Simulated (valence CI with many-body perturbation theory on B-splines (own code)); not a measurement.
The numbers below are computed, except where a source is named.
# From CI to CI+MBPT in Md XXI

Level of theory: valence CI with perturbative core correlation (CI+MBPT): three valence electrons over a frozen Dirac-Fock core [Xe] 4f14 5d10, a basis of 8 s, 8 p, 9 d, 9 f, 6 g, 3 h, 2 i functions for each j, with the one-electron correlation potential Σ1, the two-electron term Σ2, the three-electron term Σ3, Breit, model QED; selected CI, second order for the rest, scaled by the run's own slope (own B-spline code, finite nucleus).

No measured spectrum was set against this ion. As an estimate, terms of the open shell hold to a few per cent of their energy, and close levels can change places; configurations with another count of f electrons can be misplaced by thousands of cm⁻¹. Core correlation moves these levels by up to 11000 cm⁻¹, and in measured spectra 5 to 20 % of such shifts remained as error; rates that hang on mixing are uncertain with them.

Each rung adds one term. CI alone is the Dirac-Coulomb CI over the frozen core; QED comes last and gives the full result, which names the levels. Energies are above (5f5/2 6s^2) J=5/2 on the same rung, in cm⁻¹.

Levels are named by their leading jj configuration (3d3/2^4 stands for four electrons in 3d with j = 3/2), which in mixed levels can hold well under half, so a name can repeat and another be missing. Letters in brackets count levels of one name in rising energy.

```csv
Level,CI alone,+ Σ1,+ Σ2,+ Σ3,+ Breit,Full
(5f7/2 6s^2) J=7/2,28402,29446,29800,29775,28952,29077
(6s^2 6p1/2) J=1/2,105344,102803,116624,116702,122070,123084
(5f5/2^2 6s) J=7/2,143984,146460,139047,139235,135851,132356
(5f5/2^2 6s) J=9/2,150234,152791,146118,146266,142782,139286
(5f5/2^2 6s) J=3/2,155046,157631,150102,150293,146961,143479
(5f5/2^2 6s) J=5/2,160013,162653,155567,155745,152351,148869
(5f5/2 5f7/2 6s) J=11/2 [a],171663,175207,168667,168835,164576,161198
(5f5/2 5f7/2 6s) J=9/2 [a],175171,178623,172265,172429,168305,164913
(5f5/2 5f7/2 6s) J=7/2 [a],176083,179595,172882,173076,168971,165594
(5f5/2 5f7/2 6s) J=9/2 [b],182994,186493,180519,180603,176409,173004
(5f5/2 5f7/2 6s) J=5/2 [a],185538,188934,182199,182336,178362,174950
(5f5/2 5f7/2 6s) J=7/2 [b],185743,189294,183422,183583,179433,176043
(5f5/2^2 6s) J=1/2,189376,192195,183458,183670,180310,176850
(5f5/2 5f7/2 6s) J=13/2,188352,192384,185606,185775,181105,177777
(5f5/2 5f7/2 6s) J=3/2 [a],199426,202982,194655,194828,190839,187455
(5f5/2 5f7/2 6s) J=5/2 [b],198986,202553,195106,195235,191148,187753
(5f5/2 5f7/2 6s) J=11/2 [b],201296,205036,197476,197561,193161,189771
(5f5/2 5f7/2 6s) J=3/2 [b],207016,210694,202760,202931,198858,195478
(5f7/2^2 6s) J=9/2,207016,211567,205951,206110,201192,197922
(5f7/2^2 6s) J=13/2,215884,219982,211694,211836,207115,203790
(5f5/2 5f7/2 6s) J=1/2,217234,220754,212972,213201,209300,205876
(5f7/2^2 6s) J=7/2,217033,221558,215994,216098,211192,207896
(5f7/2^2 6s) J=11/2,220462,224817,217307,217374,212458,209155
(5f7/2^2 6s) J=5/2,226982,231401,224535,224715,219944,216682
(5f7/2^2 6s) J=3/2,237248,241659,234588,234808,230125,226819
(5f5/2 6s 6p1/2) J=5/2 [a],239329,239526,247975,247420,249249,246655
(5f7/2^2 6s) J=1/2,266228,270769,265481,265674,261225,257951
(5f5/2 6s 6p1/2) J=7/2,259069,259296,265008,265023,266771,264185
(5f5/2 6s 6p1/2) J=3/2,265745,265979,270634,270978,272714,270109
(5f5/2 6s 6p1/2) J=5/2 [b],268911,269152,273398,272667,274392,271794
(5f7/2 6s 6p1/2) J=7/2 [a],272836,273850,282383,281780,282830,280349
```

Q: How does the ionisation energy move along the ladder, and which term matters most?

A: CI alone 422.02, + Σ1 424.72, + Σ2 425.82, + Σ3 425.80, + Breit 425.83, + QED 425.93 eV. The largest step is Σ1, 2.69 eV. NIST lists 438 ± 22 eV (theoretical).

Timing: the calculation behind this needed 3 min (wall time) on one thread of Intel Xeon at 2.3 GHz. The host was shared with other jobs.
